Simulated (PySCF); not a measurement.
CH₈N₂Si₃, SMILES [Si@H]1(N=C([SiH2]1)[SiH3])N. Atoms are numbered in the order given.

```xyz
14

N      2.9402     0.7847     0.0343
Si     1.5030     0.1253     0.7055
N      0.4501    -0.9513    -0.3245
C     -0.7249    -0.4059    -0.2636
Si    -2.2429    -1.2190    -1.0693
Si    -0.5453     1.2876     0.6861
H      3.8404     0.3316     0.1557
H      2.9259     1.3833    -0.7848
H      1.9189    -0.6307     1.9193
H     -2.7857    -0.2978    -2.1139
H     -1.9046    -2.5349    -1.6781
H     -3.2993    -1.3939    -0.0267
H     -1.4222     1.5686     1.8678
H     -0.6650     2.4598    -0.2388
```
Charge 0, spin multiplicity 1.

The structure is a stationary point at B3LYP-D3(BJ)/def2-SVP. The structure was generated by enumeration; whether it is a known compound was not checked. The values are those of a single conformer.

Two levels are set side by side: PBE/pcSseg-1 (PySCF) and B3LYP/pcSseg-1 (PySCF). GIAO shifts against NH3 (¹⁵N), TMS (²⁹Si), TMS (¹H), TMS (¹³C) at the same level; non-relativistic, no solvent, atoms listed together averaged. Differences are taken from unrounded values.

```csv
quantity,B3LYP
δ(¹⁵N) of N1 (ppm),41.9
δ(²⁹Si) of Si2 (ppm),-16.2
δ(¹⁵N) of N3 (ppm),668.1
δ(¹³C) of C4 (ppm),250.7
δ(²⁹Si) of Si5 (ppm),-75.1
δ(²⁹Si) of Si6 (ppm),-9.1
δ(¹H) of H9 (ppm),5.39
```

Question: What does PBE give, and how far is it from B3LYP? (An estimate is asked for; the answer gives what the named calculation found.)

Answer: 
```csv
quantity,PBE,PBE minus B3LYP
δ(¹⁵N) of N1 (ppm),46.4,4.5
δ(²⁹Si) of Si2 (ppm),-22.7,-6.4
δ(¹⁵N) of N3 (ppm),655.9,-12.3
δ(¹³C) of C4 (ppm),245.8,-4.8
δ(²⁹Si) of Si5 (ppm),-77.4,-2.3
δ(²⁹Si) of Si6 (ppm),-7.7,1.4
δ(¹H) of H9 (ppm),5.61,0.22
```

Rough cost on one machine, each run with all the roots and properties that it gave: B3LYP against PBE within a factor of 2.
